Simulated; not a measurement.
Species: the einsteinium ion Es94+. Configuration: [He] 2s2 2p1. Calculated with a radial shooting solver on a logarithmic mesh with Libxc functionals: scalar-relativistic Kohn-Sham, exchange-only LDA, spin-polarised, spherical densities, point nucleus; open shells are filled with parallel spins first (spin-orbit coupling, left out, can overturn this in heavy ions). Some entries of the table are withheld. Estimate them.

orbital,occ.,eigenvalue (eV),<1/r> (bohr^-1)
1s up,1,(1),142.1
1s down,1,(2),142.1
2s up,1,-38476.05,34.59
2s down,1,-38414.53,34.56
2p up,1,-33369.83,(3)
2p down,0,-33302.12,(4)

Answer. 
(1) 1s up eigenvalue (eV): -152515.7
(2) 1s down eigenvalue (eV): -152482.1
(3) 2p up <1/r> (bohr^-1): 27.51
(4) 2p down <1/r> (bohr^-1): 27.49

The calculation behind this needed 0.07 s (wall time) on one thread (processor not recorded).
